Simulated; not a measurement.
Reactions of `[NH2][In]([NH2])[SH]`.

Computed with an electronic-structure code on PBE0-D4/def2-TZVP structures; ΔE is electronic, products minus reactants. CBS: MP2 limit from def2 TZ/QZ plus the TZ coupled-cluster correction, frozen cores. DFT in def2-TZVPP. Elements past krypton have def2 core potentials. For Br, Ga, Ge, In, Sn outer-core shells are correlated without core-valence functions, which leaves a few kJ/mol of doubt a bond. Scalar relativity is left out up to krypton. Each species was taken in one conformer, which may not be the lowest. Close contacts that the SMILES don't draw, and that count in the energies: Cl···Al 2.55 Å in `C[O][AlH][CH2]Cl`; Cl···Al 2.70 Å in `[NH2][AlH][CH2]Cl`.

| reaction | HF/CBS(def2) (kJ/mol) | r2SCAN-D4 (kJ/mol) | ωB97M-V (kJ/mol) | ωB97X-V (kJ/mol) |
| --- | --- | --- | --- | --- |
| `[NH2][In]([NH2])[SH]` + `[CH3][Ge]([SH])([Cl])[Cl]` → `[NH2][In]([SH])[SH]` + `[CH3][Ge]([NH2])([Cl])[Cl]` | -63 | -50 | -50 | -50 |
| `[NH2][In]([NH2])[SH]` + `[CH3][Zn][F]` → `[NH2][In]([F])[SH]` + `[CH3][Zn][NH2]` | 20 | 8 | 11 | 11 |
| `[NH2][In]([NH2])[SH]` + `[SiH3][CH2][AlH][Br]` → `[NH2][In]([SH])[Br]` + `[NH2][AlH][CH2][SiH3]` | -72 | -66 | -64 | -63 |
| `[NH2][In]([NH2])[SH]` + `C[CH](C)[Ga]([OH])[OH]` → `C[CH](C)[In]([NH2])[NH2]` + `[OH][Ga]([OH])[SH]` | 21 | 19 | 20 | 20 |
| `[NH2][In]([NH2])[SH]` + `COCCCF` → `C[O][In]([NH2])[SH]` + `NCCCF` | -4 | -8 | -4 | -5 |
| `[NH2][In]([NH2])[SH]` + `[BH2][Zn][CH2]C` → `C[CH2][In]([NH2])[SH]` + `[BH2][Zn][NH2]` | -29 | -40 | -33 | -33 |
| `[NH2][In]([NH2])[SH]` + `BOCO[SiH3]` → `[NH2][In]([SH])[O][SiH3]` + `BOCN` | -59 | -61 | -57 | -58 |
| `[NH2][In]([NH2])[SH]` + `C[CH2][Sn][F]` → `C[CH2][In]([NH2])[SH]` + `[NH2][Sn][F]` | -55 | -67 | -62 | -61 |
| `[NH2][In]([NH2])[SH]` + `[CH3][GeH2][CH3]` → `[CH3][In]([NH2])[NH2]` + `[CH3][GeH2][SH]` | 49 | 45 | 43 | 44 |
| `[NH2][In]([NH2])[SH]` + `C[O][AlH][CH2]Cl` → `C[O][In]([NH2])[SH]` + `[NH2][AlH][CH2]Cl` | 30 | 23 | 27 | 26 |

(1) Give the CCSD(T)/CBS values in the same order. (Best estimate.)

Largest T1 diagnostic: 0.017, for `[NH2][Sn][F]`.

Answers

(1) The program gave: -48, 16, -58, 20, -7, -34, -60, -61, 45, 25 kJ/mol.

Wall-clock times of runs on species here (5 to 17 atoms): PBE0-D4/def2-TZVPP single point (29 runs), 0.75 to 16 s each on 2 to 8 threads, plus one NVIDIA H100 GPU for 3 of the runs; B97M-V/def2-TZVPP single point (22 runs), 2 to 39 s each on 2 to 8 threads, plus one NVIDIA H100 GPU for one of the runs; PBE0-D4/def2-TZVP relaxation (29 runs), 5.5 s to 4 min each on 2 to 8 threads, plus one NVIDIA H100 GPU for 4 of the runs; PBE0-D4/def2-TZVP vibrational analysis (20 runs), 15 s to 6.7 min each on 2 to 8 threads. They ran on various AMD EPYC, Arm Neoverse and Intel Xeon processors (where recorded). Some hosts and some GPUs were shared with other jobs. The program was a development build.
